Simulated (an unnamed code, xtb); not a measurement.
C3H7GeNO: 10 structures ranked

10 gas-phase structures of C3H7GeNO, from a drawn sample of its isomers (lower ones may exist). Each was relaxed with GFN2-xTB; where two conformers were screened, the lower at r2SCAN-D4/def2-SVP//GFN2-xTB is listed:

A. `[H]/N=C(/C=C)[O][GeH3]`, a singlet
B. `[H]/N=C(\C=C)[O][GeH3]`, a singlet
C. `[H]/N=C/C=C/[O][GeH3]`, a singlet
D. `C[O][Ge@H]([CH3])[C]#N`, a singlet
E. `CC[O][GeH2][C]#N`, a singlet
F. `C[O][GeH2][CH2]C#N`, a singlet
G. `[GeH3]/[N]=C/[C@@H]1CO1`, a singlet
H. `O=[C]1NC[CH2][GeH2]1`, a singlet
I. `[H]/N=C\C=C\[O][GeH3]`, a singlet
J. `CN1[CH2][GeH2][C]1=O`, a singlet

Question: Which do you expect lowest at r2SCAN-D4/def2-SVP//GFN2-xTB, and how would the others follow?

Answer: Calculated order at r2SCAN-D4/def2-SVP//GFN2-xTB: H (0.0), D (8.2), E (14.6), B (16.3), J (17.0), F (17.4), A (19.8), I (27.2), C (28.4), G (52.6) kcal/mol. Less than 1 kcal/mol parts B and J; J and F, so the order within those pairs means little. CCSD(T)/def2-SVP + ΔMP2/def2-TZVPP after further relaxation puts D lowest instead.

Energies above the lowest of each column, in kcal/mol; the last columns are at r2SCAN-D4/def2-SVP geometries and were run for some of them only (a dash: not run or not comparable):

```
structure  GFN2-xTB  HF/STO-3G  r2SCAN-D4/def2-SVP//GFN2-xTB  r2SCAN-D4/def2-SVP  CCSD(T)/def2-SVP + ΔMP2/def2-TZVPP
        H       0.0       14.4                           0.0                 0.0                                10.0
        D      20.4        0.0                           8.2                 7.8                                 0.0
        E      16.1        5.7                          14.6                13.6                                 7.6
        B       2.5       51.9                          16.3                14.9                                   –
        J       8.2       39.6                          17.0                14.3                                   –
        F      14.7       18.5                          17.4                16.1                                   –
        A       6.7       56.4                          19.8                   –                                   –
        I      14.6       60.5                          27.2                   –                                   –
        C      16.6       61.9                          28.4                   –                                   –
        G      27.1       58.4                          52.6                   –                                   –
```

CCSD(T)/def2-SVP + ΔMP2/def2-TZVPP puts D lowest of those it was run on; GFN2-xTB picks H, r2SCAN-D4/def2-SVP//GFN2-xTB picks H, r2SCAN-D4/def2-SVP picks H. CCSD(T)/def2-SVP + ΔMP2/def2-TZVPP orders those it was run on as D (0.0), E (7.6), H (10.0) kcal/mol. Flexible structures stand in one conformer each, not always the lowest. Frequencies (GFN2-xTB) were run for D, E, H alone. The ΔMP2 step shifts differences by up to 3.5 kcal/mol, which makes them less sure. ΔMP2 is the change of the MP2 energy from the smaller to the larger basis.

Over these structures GFN2-xTB departs from r2SCAN-D4/def2-SVP//GFN2-xTB by 8.2 kcal/mol on average once a common shift is removed. The r2SCAN-D4/def2-SVP//GFN2-xTB energy: about 1.6 s on a shared host (unnamed code).

Hardware for the timed runs behind this: 4 threads of Arm Neoverse V2. The machines were shared, and the unnamed code was a development build.
